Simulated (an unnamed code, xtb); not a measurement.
One start relaxed at several levels (xtb for GFN2-xTB, else the unnamed code in def2-TZVP; correlated levels with the program's default frozen cores; the unnamed code runs unrestricted): [SiH2]+, start shape: bent 150.

```xyz
3

Si    -0.0739    -0.1568    -0.1650
H     -0.0337     1.0640    -0.8221
H      0.1077    -0.9072     0.9872
```
Charge +1, spin multiplicity 2.

Bonds are judged by distance (1.2 times the sum of covalent radii, 1.32 for bridging hydrogen, 1.5 where pieces are held stiffly; atoms across a flat four-ring of two O, N, S or halogen bridges, and doubly bridged s-block atoms, are not joined).

The multiplicity alone is fixed; the levels may sit in different spatial states.

```
level     first stationary point  lowering from it (kcal/mol)         final structure  point group  Si–H bonds (Å)  lowest mode (cm⁻¹)  rough cost (core-s, shared machine)
--------  ----------------------  ---------------------------  ----------------------  -----------  --------------  ------------------  -----------------------------------
GFN2-xTB                 minimum                          0.0  same bonds, bent, 133°          C2v           1.471                 599                                    -
HF                       minimum                          0.0  same bonds, bent, 120°          C2v           1.468                 979                                    2
r2SCAN0                  minimum                          0.0  same bonds, bent, 120°          C2v           1.481                 918                                   10
MP2                      minimum                          0.0  same bonds, bent, 120°          C2v           1.475                 934                                    6
CCSD(T)                  minimum                          0.0  same bonds, bent, 120°          C2v           1.484                 909                                   30
```

GFN2-xTB: This xTB method has no spin polarisation; the multiplicity only sets the occupations.
HF: At the end point <S²> = 0.76.
r2SCAN0: At the end point <S²> = 0.75.
MP2, CCSD(T): At the end point <S²> of the reference = 0.76.
